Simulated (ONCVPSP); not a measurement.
## Debugging a pseudopotential input (calcium (Ca), ONCVPSP 4.0.1)

Command:

```bash
oncvpspnr.x < Ca.dat > Ca.out
```

Input:

```
# ATOM AND REFERENCE CONFIGURATION
# atsym  z   nc   nv     iexc    psfile
  Ca 20.00    5    1        4      upf
#
#   n    l    f
    1    0    2.00
    2    0    2.00
    2    1    6.00
    3    0    2.00
    3    1    6.00
    4    0    2.00
#
# PSEUDOPOTENTIAL AND OPTIMIZATION
# lmax
    2
#
#   l,   rc,      ep,       ncon, nbas, qcut
    0    2.85    0.00    4    8    2.00
    1    2.85    0.33    7    7    2.40
    2    2.80    0.39    4    7    3.20
#
# LOCAL POTENTIAL
# lloc, lpopt,  rc(5),   dvloc0
    4    5    2.60    0.00
#
# VANDERBILT-KLEINMAN-BYLANDER PROJECTORs
# l, nproj, debl
    0    2    3.30
    1    2    1.50
    2    1    2.60
#
# MODEL CORE CHARGE
# icmod, fcfact, rcfact
    0    0.00    0.00
#
# LOG DERIVATIVE ANALYSIS
# epsh1, epsh2, depsh
   -2.00    5.00    0.02
#
# OUTPUT GRID
# rlmax, drl
    6.00    0.01
#
# TEST CONFIGURATIONS
# ncnf
    4
# nvcnf
#   n    l    f
    1
    4    0    1.00
#
    1
    4    0    1.50
#
    2
    4    0    1.00
    4    1    1.00
#
    2
    4    0    1.50
    3    2    0.50
#
```

This is an input that runs to its end, with one change: ncon of l = 1 set to 7. The unchanged file is no sound one. Note: no bound ghost flagged; GHOST(+) flagged for p at 73.9 eV, s at 75.5 eV.

**Question.** How does the run end?

**Answer.** The program refuses the input: "test_data: must have 3 <= ncon <= 5, l= 1". (oncvpspnr.x prints a scalar-relativistic banner.)

```
ONCVPSP  (Optimized Norm-Conservinng Vanderbilt PSeudopotential)
scalar-relativistic version 4.0.1

test_data: must have 3 <= ncon <= 5, l=   1
test_data: must have ncon+3 <= nbas <= ncon+5, l=   1
 for nproj=2
ERROR: test_data found   2 ERROR; stopping
```
